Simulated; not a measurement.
Frontier orbitals of C6H5Cu (`[Cu][c]1ccccc1`).

Z-matrix (Å, degrees):
```
C
C 1 1.396
C 1 1.396 2 118.0
Cu 1 1.885 2 121.0 3 180.0
C 2 1.389 1 121.0 3 0.0
H 2 1.085 1 120.4 3 -180.0
C 3 1.389 1 121.0 2 -0.0
H 3 1.085 1 120.4 2 180.0
C 5 1.386 2 120.2 1 -0.0
H 5 1.085 2 119.7 1 180.0
H 7 1.085 3 119.7 1 -180.0
H 9 1.084 5 120.3 2 -180.0
```

Charge 0, multiplicity 1. For Cu the d shell is correlated and the shells below it are frozen. Scalar relativity is left out up to krypton. The structure was optimised at the PBE0-D4/def2-TZVP level. Basis def2-TZVPP.

A caution on the coupled-cluster cation, which keeps the state that its UHF reference found: spin contamination of the cation.

Problem. Compute the vertical ionisation energy as the energy of the cation minus that of the neutral molecule, at each level. (Estimate.)

Solution. Computed: 
```tsv
level	IE (eV)	difference from CCSD(T)/def2-TZVPP
PBE-D4/def2-TZVPP	8.27	-0.23
r2SCAN-D4/def2-TZVPP	8.18	-0.31
PBE0-D4/def2-TZVPP	8.31	-0.19
B3LYP-D4/def2-TZVPP	8.40	-0.09
ωB97X-V/def2-TZVPP	8.35	-0.14
ωB97M-V/def2-TZVPP	8.39	-0.10
B2PLYP/def2-TZVPP	8.48	-0.02
HF/def2-TZVPP	6.80	-1.69
MP2/def2-TZVPP	9.27	0.77
CCSD/def2-TZVPP	8.33	-0.16
CCSD(T)/def2-TZVPP	8.50	0.00
HF/def2-QZVPP	6.77	-1.73
MP2/def2-QZVPP	11.15	2.65
```

B3LYP here is the variant with VWN-RPA as its local correlation; programs differ in this.

Wall times of runs on this molecule (12 atoms): PBE0-D4/def2-QZVPP single point, 9.5 s; PBE0-D4/def2-TZVPP single point, 11 s; B3LYP-D4/def2-TZVPP single point, 14 s; wB97X-V/def2-TZVPP single point, 18 s; wB97M-V/def2-QZVPP single point, 20 s; PBE0-D4/def2-TZVP vibrational analysis, 3.6 min. They ran on one NVIDIA H100 GPU, with 2 threads of AMD EPYC 7R13. The hosts and some GPUs were shared, and the program was a development build.
